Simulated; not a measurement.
Reactions of `[CH3][GeH2][CH2]N`.

Gas-phase electronic energies from the program, PBE0-D4/def2-TZVP geometries. CCSD(T)/CBS is the MP2 limit (def2-TZVPP, def2-QZVPP) plus CCSD(T) − MP2 in def2-TZVPP, frozen cores. This one scheme is used for every species. Functionals use def2-TZVPP. For Ge outer-core shells are correlated without core-valence functions, which leaves a few kJ/mol of doubt a bond. Scalar relativity is left out up to krypton. One conformer a species, not always the lowest.

| reaction | PBE0-D4 (kJ/mol) | ωB97X-V (kJ/mol) | CCSD(T)/CBS(def2) (kJ/mol) |
| --- | --- | --- | --- |
| `[CH3][GeH2][CH2]N` + `[NH2][AlH][NH2]` → `C[NH][AlH][NH2]` + `N[CH2][GeH3]` | 70 | 69 | 76 |
| `[CH3][GeH2][CH2]N` + `N[SiH2]N` → `NCN[SiH2]N` + `[CH3][GeH3]` | 27 | 27 | 34 |
| `[CH3][GeH2][CH2]N` + `FC[SiH](F)Cl` → `C[C@H](F)[Si@H](F)Cl` + `N[CH2][GeH3]` | 14 | 13 | 17 |
| `[CH3][GeH2][CH2]N` + `C=N` → `C=[N][GeH2][CH3]` + CH₃NH₂ | -26 | -27 | -25 |
| `[CH3][GeH2][CH2]N` + `C[SiH2]O` → `C[SiH2][O][GeH2][CH3]` + CH₃NH₂ | -65 | -71 | -68 |
| `[CH3][GeH2][CH2]N` + ethanol → `CCOCN` + `[CH3][GeH3]` | 12 | 8 | 18 |

Largest T1 diagnostic: 0.012, for `C=N`.

Wall-clock times of runs on species here: PBE0-D4/def2-TZVP vibrational analysis (9 runs), 11 s to 3.1 min each. They ran on 2 to 4 threads of various AMD EPYC, Arm Neoverse and Intel Xeon processors (where recorded). Some shared hosts; development build.
